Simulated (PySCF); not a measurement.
Magnetic shielding above rings: a mixed set.

NICS = −σ at a ghost point: NICS(0) at the centroid of the ring atoms, NICS(1) 1 Å to either side along the normal of their mean plane, zz for the tensor component along that normal. Level: GIAO PBE0/pcSseg-1 (PySCF, non-relativistic, gas phase) on the GFN2-xTB geometries, one conformer each. Atom numbers follow the mapped SMILES.

Problem. Order these rings by mean NICS(1)zz, lowest (most negative) first (ppm).
A. ring C5–C6–C7–C8–C9–C10 in `[CH3:1][P@H:2](=[S:3])[CH2:4][c:5]1[cH:6][cH:7][cH:8][cH:9][cH:10]1`
B. ring Si2–C3–Si4–C8 in `[CH3:1][Si@H:2]1[CH2:3][Si@H:4]([NH:5][CH:6]=[O:7])[CH2:8]1`
C. ring P4–C6–C7–C8–C9 in `[CH3:1]/[CH:2]=[CH:3]\[P:4]1(=[O:5])[CH2:6][CH:7]=[CH:8][CH2:9]1`
D. ring P3–C5–C6–C7–C8–C9 in `[CH3:1][CH2:2][P:3]1(=[O:4])[CH:5]=[CH:6][CH2:7][CH:8]=[CH:9]1`
E. ring C3–C4–C6–S7–C8 in `[CH3:1][NH:2][c:3]1[c:4]([F:5])[cH:6][s:7][c:8]1[CH3:9]`
F. ring P2–C6–C7–C8–C9–C10 in `[S:1]=[P:2]1([CH:3]2[CH2:4][CH2:5]2)[CH:6]=[CH:7][CH2:8][CH:9]=[CH:10]1`
G. ring C1–C2–S3–C4–S5 in `[cH:1]1[cH:2][s:3][cH+:4][s:5]1` (charge +1)

Solution. G (-29.9), A (-28.6), E (-21.8), D (-2.8), C (-1.7), F (2.2), B (4.6).

| SMILES | ring | NICS(0) | NICS(1) | NICS(1)zz | HOMA | rms pucker (Å) | ring atoms with four or more neighbours |
| --- | --- | --- | --- | --- | --- | --- | --- |
| c1cs[cH+]s1 | 5-membered ring with 2 S; formal bonds all aromatic | -13.4 | -12.8 | -29.9 | 0.85 | 0.00 | 0 |
| C[P@H](=S)Cc1ccccc1 | 6-membered carbocycle; formal bonds all aromatic | -8.6 | -11.2 | -28.6 | 1.00 | 0.00 | 0 |
| CNc1c(F)csc1C | 5-membered ring with S; formal bonds all aromatic | -15.4 | -10.4 | -21.8 | 0.77 | 0.00 | 0 |
| CCP1(=O)C=CCC=C1 | 6-membered ring with P; formal bonds 2 double, 4 single | -0.6 | -2.7 | -2.8 | – | 0.11 | 2 |
| C/C=C\P1(=O)CC=CC1 | 5-membered ring with P; formal bonds 1 double, 4 single | -2.3 | -3.2 | -1.7 | – | 0.14 | 3 |
| S=P1(C2CC2)C=CCC=C1 | 6-membered ring with P; formal bonds 2 double, 4 single | 1.0 | -1.4 | 2.2 | – | 0.08 | 2 |
| C[Si@H]1C[Si@H](NC=O)C1 | 4-membered ring with 2 Si; formal bonds all single | 0.6 | -1.1 | 4.6 | – | 0.01 | 4 |

NICS(0) gives another order. The isotropic NICS(1) gives another order. HOMA uses Krygowski's 1993 parameters; it is left out where a ring has a four-coordinate atom, a triple bond, no multiple bond or a kind of bond without parameters. NICS(1) and NICS(1)zz are means over the two faces.

Run times: 7 timed runs behind this (PBE0/pcSseg-1 NMR shielding; inputs of 8 to 21 atoms) needed 6.3 s to 2.5 min of wall time each (median 56 s), on one thread of various Arm Neoverse processors (where recorded). Some machines were shared, so the times are rough.
